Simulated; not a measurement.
Results of a calculation; reference values are marked as such.
Ionisation ladder of rubidium, from Rb I to Rb XXII. Each ion is in the ground configuration listed by NIST, and IE = E(next ion) - E(this ion). Level of theory: non-relativistic Kohn-Sham, TPSS, spin-polarised, spherical densities, point nucleus; open shells are filled with parallel spins first (spin-orbit coupling, left out, can overturn this in heavy ions); meta-GGA in the generalised Kohn-Sham scheme; relativity is left out, which matters for an element this heavy (a radial shooting solver on a logarithmic mesh with Libxc functionals).

species       configuration  E (hartree)  IE, Delta-SCF (eV)  -e(HOMO) (eV)     HOMO  IE, NIST (eV)       kind  error (eV)
Rb I               [Kr] 5s1  -2940.01512               4.016          2.329    5s up          4.177       exp.      -0.161
Rb II                  [Kr]  -2939.86753              27.498         21.830       4p         27.290       exp.      +0.209
Rb III    [Ar] 3d10 4s2 4p5  -2938.85699              39.300         33.294  4p down         39.247  semi-emp.      +0.053
Rb IV     [Ar] 3d10 4s2 4p4  -2937.41275              51.536         45.383  4p down           52.2  semi-emp.      -0.664
Rb V      [Ar] 3d10 4s2 4p3  -2935.51884              69.143         62.164    4p up           68.4     theory      +0.703
Rb VI     [Ar] 3d10 4s2 4p2  -2932.97788              83.356         76.194    4p up             83     theory      +0.456
Rb VII    [Ar] 3d10 4s2 4p1  -2929.91461              97.718         90.550    4p up          98.67  semi-emp.      -0.952
Rb VIII       [Ar] 3d10 4s2  -2926.32354              130.86         123.32       4s          132.8  semi-emp.        -1.9
Rb IX         [Ar] 3d10 4s1  -2921.51459              149.11         141.32    4s up         150.63       exp.        -1.5
Rb X              [Ar] 3d10  -2916.03495              278.30         259.04       3d          277.1       exp.        +1.2
Rb XI              [Ar] 3d9  -2905.80771              317.89         297.83  3d down            313     theory        +4.8
Rb XII             [Ar] 3d8  -2894.12536              359.04         338.22  3d down            356     theory        +3.0
Rb XIII            [Ar] 3d7  -2880.93092              401.63         380.10  3d down            400     theory        +1.6
Rb XIV             [Ar] 3d6  -2866.17132              445.52         423.37  3d down            443     theory        +2.5
Rb XV              [Ar] 3d5  -2849.79894              505.12         481.38    3d up            502     theory        +3.1
Rb XVI             [Ar] 3d4  -2831.23617              553.54         529.09    3d up            550     theory        +3.5
Rb XVII            [Ar] 3d3  -2810.89411              603.32         578.21    3d up            601     theory        +2.3
Rb XVIII           [Ar] 3d2  -2788.72255              654.38         628.65    3d up            654     theory        +0.4
Rb XIX             [Ar] 3d1  -2764.67444              706.59         680.31    3d up            706     theory        +0.6
Rb XX                  [Ar]  -2738.70777              857.40         833.46       3p            857  semi-emp.        +0.4
Rb XXI         [Ne] 3s2 3p5  -2707.19894              905.25         881.35  3p down            905  semi-emp.        0.0
Rb XXII        [Ne] 3s2 3p4  -2673.93158              952.54         929.08  3p down            959  semi-emp.        -6.4

Reference values: NIST Atomic Spectra Database (exp. = measured, semi-emp. = semi-empirical, theory = theoretical value adopted there). Errors are taken from the NIST values before rounding. The ionisation energy per charge of the ion left behind rises most, in proportion, at Rb II ([Kr]), from 4.016 to 13.749 eV. Against the entries that are not theoretical the mean signed error is -0.7 % and the largest -3.9 %. Relativity is left out here, which matters for elements this heavy. Open shells are spherical and high-spin; term and fine-structure splittings are not resolved.

Timing: 23 timed runs behind this took 0.08 to 0.16 s of wall time each (median 0.12 s), on one thread (processor not recorded).
